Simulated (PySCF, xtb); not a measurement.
silylmethoxysilane (CH₈OSi₂), SMILES [SiH3]CO[SiH3].

xtb with GFN2-xTB at its own geometry gives an orbital gap of 5.35 eV and a dipole moment of 1.21 D.

Coordinates come from a B3LYP-D3(BJ)/def2-SVP optimisation. One conformer was computed; it need not be the lowest.

Q: What does PBE/def2-TZVP (PySCF) give? (An estimate is asked for; the answer gives what the named calculation found.)

A: gap 5.42 eV (levels -6.28 and -0.85 eV), dipole 0.90 D.
